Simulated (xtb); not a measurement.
xtb input (GFN2-xTB):

```bash
xtb mol.xyz --gfn 2 --ohess tight --chrg -1 --uhf 0
```
mol.xyz:
```
10

F      1.59554567    -1.03311248    -0.54659987
Si     1.23421525     0.61919631    -0.40573536
C     -0.22141531     0.37843524     0.95292333
Si    -1.80542707    -0.11647004     0.12864256
H      2.24908983     0.91133563     0.75736706
H     -0.40947561     1.31100535     1.45191782
H      0.07236146    -0.35833186     1.70914531
H     -1.69018082    -1.33016817    -0.79983349
H     -2.98486025    -0.41509165     1.06385364
H     -2.38185303     0.97316308    -0.75092673
```

End of the output:

```
   ------------------------------------------------------------------------
    298.15    0.756820E-02    0.656617E-01    0.378080E-01    0.278537E-01
   ------------------------------------------------------------------------

         :::::::::::::::::::::::::::::::::::::::::::::::::::::
         ::                  THERMODYNAMIC                  ::
         :::::::::::::::::::::::::::::::::::::::::::::::::::::
         :: total free energy         -13.548186988985 Eh   ::
         ::.................................................::
         :: total energy              -13.576040714477 Eh   ::
         :: zero point energy           0.058093532834 Eh   ::
         :: G(RRHO) w/o ZPVE           -0.030239807342 Eh   ::
         :: G(RRHO) contrib.            0.027853725491 Eh   ::
         :::::::::::::::::::::::::::::::::::::::::::::::::::::

optimized geometry written to: xtbopt.xyz

           -------------------------------------------------
          | TOTAL ENERGY              -13.576040714477 Eh   |
          | TOTAL ENTHALPY            -13.510378979704 Eh   |
          | TOTAL FREE ENERGY         -13.548186988985 Eh   |
          | GRADIENT NORM               0.000121191495 Eh/α |
          | HOMO-LUMO GAP               3.421854275816 eV   |
           -------------------------------------------------

------------------------------------------------------------------------
------------------------------------------------------------------------
 total:
 SCF:
 ANC optimizer:
 analytical hessian:
```

It need not be the lowest isomer of its formula. Whether it binds its extra electron was not tested at this geometry.
